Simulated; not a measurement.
Reaction (formal exchange of groups at a Zn–Si bond): `C[SiH](F)[ZnH]` + `C=C(C)F` → `C/C(F)=[CH]\[ZnH]` + `C[SiH2]F`

Isolated molecules relaxed with PBE0-D4/def2-TZVP; ΔE leaves out vibrations. CCSD(T)/CBS adds triple-zeta CCSD(T) − MP2 to the extrapolated MP2 energy (def2 sets, frozen cores). DFT in def2-TZVPP. B3LYP here is the variant with VWN-RPA as its local correlation; programs differ in this. Scalar relativity is left out up to krypton.

(1) Is it downhill or uphill in electronic energy at CCSD(T)/CBS, and by how much? (Best estimate.)

(2) What do these levels give: PBE-D4, r2SCAN-D4, PBE0-D4, B3LYP-D4, ωB97M-V, PBE, PBE0, B3LYP, MP2/def2-TZVPP, SCS-MP2/def2-TZVPP, MP2/def2-QZVPP, HF/CBS(def2)? (Estimate.)

Largest T1 diagnostic among the species: 0.014.

## Answers

(1) The program gave: Nearly level: ΔE = +0.4 kcal/mol.

(2) The program gave: PBE-D4 3.1, r2SCAN-D4 0.8, PBE0-D4 2.9, B3LYP-D4 2.1, ωB97M-V 1.2, PBE 3.3, PBE0 3.0, B3LYP 2.4, MP2/def2-TZVPP -2.9, SCS-MP2/def2-TZVPP -2.1, MP2/def2-QZVPP -2.4, HF/CBS(def2) 1.6 kcal/mol.

In def2-TZVPP, CCSD(T) changes the Hartree–Fock value by −2.4 kcal/mol (the triples alone add −0.6 kcal/mol) and MP2 changes it by −4.7 kcal/mol.

Wall-clock times of runs on species here (8 to 10 atoms): PBE-D4/def2-TZVPP single point (4 runs), 1.3 to 3.1 s each; PBE0-D4/def2-TZVP vibrational analysis (2 runs), 53 to 59 s each. They ran on 2 to 4 threads of various AMD EPYC and Arm Neoverse processors. The hosts were shared with other jobs. The program was a development build.
